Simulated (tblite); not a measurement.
Species: C6H8F4.
Cartesian coordinates in Å at the GFN2-xTB level; atoms count from 1:
```
atom  x, y, z in Å
F1     2.545    1.123   -0.844
C2     1.781    0.561    0.123
F3     1.193    1.594    0.772
C4     0.755   -0.379   -0.507
C5     0.005   -1.212    0.542
F6     0.839   -1.624    1.554
C7    -1.102   -0.291    1.054
C8    -1.482    0.581   -0.151
C9    -0.372    0.398   -1.198
F10   -0.847   -0.360   -2.249
H11    2.448    0.050    0.832
H12    1.292   -1.002   -1.226
H13   -0.397   -2.122    0.084
H14   -1.949   -0.854    1.441
H15   -0.696    0.319    1.862
H16   -1.573    1.627    0.134
H17   -2.425    0.261   -0.593
H18   -0.024    1.335   -1.643
```

Method: GFN2-xTB as coded in tblite; computed harmonic values from a numerical Hessian at the method's own geometry, unscaled. The method is semi-empirical: single wavenumbers can be off by several per cent or more. One conformer, not necessarily the lowest.

Harmonic wavenumbers (cm⁻¹): 47.9, 57.1, 120.6, 157.7, 165.3, 279.6, 321.1, 390.6, 418.5, 464.0, 526.9, 608.1, 652.6, 721.3, 825.8, 875.9, 931.2, 943.0, 988.1, 1031.3, 1031.6, 1060.5, 1089.6, 1107.0, 1114.6, 1135.9, 1164.9, 1199.0, 1201.5, 1231.8, 1252.8, 1272.8, 1274.8, 1280.2, 1287.4, 1309.1, 1319.6, 1329.8, 1458.6, 1486.4, 2914.9, 2937.1, 2954.6, 2984.1, 3009.1, 3020.1, 3031.8, 3034.1.

A = 1466, B = 1262, C = 947.4 MHz; mass 156.056 u (most abundant isotopes); point group C1, symmetry number 1.

Problem. Zero-point energy?

Solution. Half the sum of the wavenumbers: 29510 cm⁻¹ = 84.37 kcal/mol.

Problem. Give the ideal-gas entropy at 298.15 K and 1 bar in the rigid-rotor, harmonic-oscillator model (classical rotation).

Solution. Translation 41.07, rotation 29.60, vibration 26.36: S = 97.0 cal/(mol K).

Problem. And Cp and H(298.15 K) − H(0)?

Solution. Cp = 35.86 cal/(mol K), of which vibrations give 27.91 (their classical limit is 48 R = 95.4); H(298.15 K) − H(0) = 6.47 kcal/mol without the zero-point energy, 4.10 from vibrations.

Problem. How do the functions run with temperature in this model?

Solution. 
```json
{"T (K)": "150", "S (cal/(mol K))": "78.0", "Cp (cal/(mol K))": "21.7", "H − H(0) (kcal/mol)": "2.25", "G − H(0) (kcal/mol)": "-9.45", "ln q(vib)": "2.90"}
{"T (K)": "250", "S (cal/(mol K))": "91.2", "Cp (cal/(mol K))": "30.9", "H − H(0) (kcal/mol)": "4.86", "G − H(0) (kcal/mol)": "-17.93", "ln q(vib)": "5.24"}
{"T (K)": "400", "S (cal/(mol K))": "109.1", "Cp (cal/(mol K))": "46.4", "H − H(0) (kcal/mol)": "10.66", "G − H(0) (kcal/mol)": "-32.96", "ln q(vib)": "8.73"}
{"T (K)": "600", "S (cal/(mol K))": "131.2", "Cp (cal/(mol K))": "62.5", "H − H(0) (kcal/mol)": "21.67", "G − H(0) (kcal/mol)": "-57.02", "ln q(vib)": "13.47"}
{"T (K)": "900", "S (cal/(mol K))": "159.5", "Cp (cal/(mol K))": "76.9", "H − H(0) (kcal/mol)": "42.80", "G − H(0) (kcal/mol)": "-100.76", "ln q(vib)": "20.36"}
```

q(vib) and H(0) count from the zero-point level.

Problem. Blend soft modes into free rotors: weight 1/[1 + (100 cm⁻¹/ν̃)⁴] for the oscillator and the rest for a rotor with moment μB/(μ + B), μ = h/(8π²ν), B = 10⁻⁴⁴ kg m². What vibrational entropy results?

Solution. 23.92 cal/(mol K) in place of 26.36, which changes −T·S at 298.15 K by +0.73 kcal/mol.

Hindered rotation and anharmonicity are outside this model. Other conformers, if any are populated, would add a mixing term that is left out. The structure is chiral; the term R ln 2 for an equal mix with its mirror image is left out.

Time and hardware: the GFN2-xTB harmonic vibrations run behind this (18 atoms in its input) needed 0.62 s of wall time on one thread of Arm Neoverse V1, with a peak memory of 0.18 GiB. The host was shared with other jobs.
